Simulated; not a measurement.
The gradient vanishes at this geometry of [trisilylamine]+.

```xyz
13

Si     0.2509     1.6092     0.7921
N      0.0009     0.0000    -0.0004
Si    -1.6709    -0.5474    -0.4304
Si     1.4226    -1.0620    -0.3618
H     -0.3305     2.5680    -0.1767
H     -0.5485     1.5107     2.0360
H      1.7024     1.7590     1.0070
H     -1.5999    -0.7627    -1.8949
H     -1.8237    -1.8169     0.3186
H     -2.5928     0.5254    -0.0126
H      2.2670    -0.2237    -1.2451
H      2.0403    -1.2788     0.9677
H      0.8935    -2.2829    -0.9980
```
Charge +1, spin multiplicity 2.

### Question
Is this stationary point a minimum or a saddle point for PBE0/def2-TZVP, unrestricted? Give the evidence from the Hessian.

### Answer
Minimum. Vibrational wavenumbers (cm⁻¹): 68, 68, 137, 152, 152, 214, 394, 548, 549, 609, 609, 613 (the lowest ones). At this point <S²> = 0.76.
